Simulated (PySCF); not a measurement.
**Electron correlation in Og (oganesson, neutral)**

Starting occupation: [Rn] 5f14 6d10 7s2 7p6. Calculation: PySCF 2.14, in dyall-v3z with one added diffuse shell each of s, p, d, f type (31s30p21d14f, 324 functions); X2C-1e with screened-nucleus spin-orbit coupling, Gaussian nucleus. Frozen: [Xe] 4f14 5d10 5f14; 26 electrons correlated; the 286 highest virtual spinors left out.

The virtual space was cut to 106 spinors, which keep -665.25 of the -686.79 mhartree of MP2 correlation.

| level | correlation energy (mhartree) |
| --- | --- |
| CCSD | -608.07 |

Diagnostics: T1 = 0.0040, largest double amplitude 0.044.

Problem. Is a single reference adequate?

Solution. Yes: T1 lies below 0.03 and no double amplitude reaches 0.07.

The coupled-cluster values are those of the cut space; adding the MP2 remainder, -21.54 mhartree, estimates the full space.

This basis was not built for core-valence correlation, so the inner-shell part is incomplete.

Timing: the PySCF run behind this needed 1.9 min (wall time) on 8 threads of Intel Xeon 6975P-C. The host was shared with other jobs, which can slow a run. Work shared with other runs, such as the integrals, isn't counted.
